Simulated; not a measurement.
Consider the redistribution: `[ZnH][SiH]1[SiH2][Te]1` + `CC[SiH2]O` → `O[SiH2][CH2][ZnH]` + `C[SiH]1[SiH2][Te]1`.

Calculated with an electronic-structure code (gas phase, PBE0-D4/def2-TZVP geometries, no zero-point term in ΔE). CCSD(T)/CBS adds triple-zeta CCSD(T) − MP2 to the extrapolated MP2 energy (def2 sets, frozen cores). def2 core potentials past Kr. For Te outer-core shells are correlated without core-valence functions, which leaves a few kJ/mol of doubt a bond. Scalar relativity is left out up to krypton. Each species was taken in one conformer, which may not be the lowest.

| level | ΔE (kcal/mol) |
| --- | --- |
| SCS-MP2/def2-QZVPP | -4.9 |
| HF/CBS(def2) | -1.5 |

**Question.** What does CCSD(T)/CBS give? (Best estimate.)

**Answer.** The program gave: -4.2 kcal/mol. The listed levels differ from it by -0.7, 2.7 kcal/mol.

Largest T1 diagnostic among the species: 0.014.

In def2-TZVPP, CCSD(T) changes the Hartree–Fock value by −3.0 kcal/mol (the triples alone add −0.3 kcal/mol) and MP2 by −4.7 kcal/mol.

CCSD(T)/CBS has its own doubt, a few kJ/mol and more with outer-core shells, so smaller differences from it don't rank the levels.

Wall-clock times of runs on species here (8 to 12 atoms): PBE0-D4/def2-TZVPP single point (4 runs), 1.3 to 3.8 s each; CCSD(T)/def2-TZVPP single point (2 runs), 39 s to 2.8 min each. They ran on 4 threads of various AMD EPYC, Arm Neoverse and Intel Xeon processors. The hosts were shared with other jobs. The program was a development build.
